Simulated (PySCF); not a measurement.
Isomers of CH4S4. Gas-phase values, no solvent. One relaxed conformer stands for each flexible species; it need not be the lowest. Strings in code marks are SMILES. All members: neutral, multiplicity 1. Level: ωB97X-D3(BJ)/def2-TZVP // PBE0-D3(BJ)/def2-TZVP (PySCF). Delta-SCF ions had no search for a lower state.  The removal energy is E(N − 1 electrons) − E(N electrons) at the parent's geometry; ε(HOMO) is measured against the vacuum level.

```
species      −ε(HOMO) (eV)  vertical ionisation energy (Delta-SCF) (eV)
-----------  -------------  -------------------------------------------
`SSC(S)S`             9.08                                         9.05
`CSSSS`               9.23                                     withheld
`SCSSS`               9.31                                         9.20
`SC(S)(S)S`           9.37                                         9.33
`SSCSS`               9.52                                         9.38
```

**Question.** Fit vertical ionisation energy (Delta-SCF) = a + b·x to the 4 complete rows by least squares, with x = −ε(HOMO) in eV. Give a, b and the rms residual, and predict the withheld value.

**Answer.** Means of the 4 rows: x̄ = 9.32, ȳ = 9.24 eV. Σ(x − x̄)² = 0.1002 and Σ(x − x̄)(y − ȳ) = 0.0785, so b = 0.783 and a = ȳ − b·x̄ = 1.942 eV. The rms residual is 0.031 eV. At x = 9.23 the line gives 9.17 eV. The run for `CSSSS` gave 9.09 eV, so the line is off by 0.08 eV, more than twice the rms residual.

Codes: PySCF.
